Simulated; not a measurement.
Input for the program:
Input:
```yaml
crystal:
  periodic: [false, false, false]
  atoms:
    - {symbol: C, position_ang: [1.01143392, 0.02204941, -0.13239544]}
    - {symbol: N, position_ang: [0.26806295, 1.23818235, -0.10472446]}
    - {symbol: C, position_ang: [-0.97960829, 0.85702088, 0.00378232]}
    - {symbol: N, position_ang: [-0.90718564, -0.54439760, -0.00786265]}
    - {symbol: N, position_ang: [0.40753584, -1.15215639, 0.01930444]}
    - {symbol: H, position_ang: [2.25935838, -0.01759385, -0.00717392]}
    - {symbol: H, position_ang: [-1.69393761, 1.40623678, 0.18343624]}
    - {symbol: H, position_ang: [-1.78811367, -1.20096180, -0.11493905]}
basis:
  gaussian:
    orbitals: 6-31G*
hamiltonian:
  xc: pbe
relax: {}
```

What does this run give for the number of basis functions, Mulliken (on the basis functions themselves) charges in atom order, total energy at the end of the optimisation, dipole moment?


```json
{
  "number_of_basis_functions": "81",
  "Mulliken (on the basis functions themselves) charges in atom order": "C1 0.13, N2 -0.40, C3 0.20, N4 -0.38, N5 -0.24, H6 0.17, H7 0.18, H8 0.35",
  "total_energy_at_the_end_of_the_optimisation": "-241.9768 Eh",
  "dipole_moment": "2.84 D"
}
```
